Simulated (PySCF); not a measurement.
Shieldings and the share of exact exchange

Molecule: SMILES [SiH2](C(Cl)Cl)[GeH3], CH6Cl2GeSi.

Atoms are numbered as in `[Cl:1][CH:2]([Cl:3])[SiH2:4][GeH3:5]` (H(Xn): hydrogen on atom n).

GIAO shieldings (ppm, equivalent atoms averaged) in PySCF on the PBE0-D3(BJ)/def2-SVP geometry, basis pcSseg-1, gas phase, non-relativistic:

```csv
functional,exact exchange (%),σ(Cl1/Cl3),σ(C2),σ(Si4),σ(Ge5)
BLYP,0,660.4,95.2,365.3,1613.4
BP86,0,672.1,101.5,375.5,1635.1
PBE,0,673.9,102.5,378.0,1641.7
B3LYP,20,694.9,104.4,377.7,1653.9
PBE0,25,715.6,113.2,393.0,1689.2
BHandHLYP,50,740.0,116.0,396.2,1712.1
HF,100,808.3,133.5,429.8,1802.2
```

(1) Fit each shielding as a line in the percentage of exact exchange.

(2) What does the line predict for mPW1PW91 (25 %), and what does the run give?

Answers

(1) σ(Cl1/Cl3) = 670.4 + 1.40 x (rms 5.8 ppm); σ(C2) = 100.1 + 0.34 x (rms 2.9 ppm); σ(Si4) = 372.4 + 0.56 x (rms 5.2 ppm); σ(Ge5) = 1630.5 + 1.71 x (rms 10.9 ppm). The functionals also differ in their semilocal parts, which the line can't hold; Hartree–Fock has no correlation at all.

(2) σ(Cl1/Cl3): 705.4 predicted, 713.9 computed; σ(C2): 108.6 predicted, 112.1 computed; σ(Si4): 386.4 predicted, 390.8 computed; σ(Ge5): 1673.2 predicted, 1679.3 computed ppm.

Run times: 8 timed runs behind this (inputs of 11 atoms) needed 19 to 37 s of wall time each (median 25 s), on one thread of Arm Neoverse N1 or Arm Neoverse V2. For example: BHandHLYP/pcSseg-1 NMR shielding, 19 s; PBE/pcSseg-1 NMR shielding, 37 s. Each time covers all that its run computed. The hosts were shared with other jobs, which can slow a run.
